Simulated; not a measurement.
Initial-state core-level shifts of neutral bohrium when its valence configuration changes from [Rn] 5f14 6d5 7s2. All-electron calculation, Dirac Kohn-Sham, PBEsol, spin-unpolarised, spherical densities, point nucleus; open shells fill j = l - 1/2 first. Program: a radial shooting solver on a logarithmic mesh with Libxc functionals. Shifts are changes of the shell-averaged eigenvalues in eV (positive: less bound).

valence                   2p       3d      5p      5d
5f13 6d5 7s2 7p1      -9.947  -10.601  -9.817  -9.374
5f14 6d4 7s2 7p1      -2.421   -2.432  -2.427  -2.435
5f13 6d6 7s2          -7.355   -7.998  -7.225  -6.777
5f14 6d6 7s1          +0.968   +0.977  +0.974  +0.984
5f13 6d6 7p2          -9.734  -10.388  -9.625  -9.171
5f14 6d5.5 7s1.5      +0.506   +0.511  +0.509  +0.514
5f13.5 6d5.5 7s2      -3.655   -3.970  -3.602  -3.383
5f13 6d6 7s1 7p1      -8.591   -9.239  -8.471  -8.020
5f13 6d6 7s1.5 7p0.5  -7.987   -8.632  -7.862  -7.412

Timing: 10 timed runs behind this needed 0.32 to 0.34 s of wall time each (median 0.33 s), on one thread (processor not recorded).
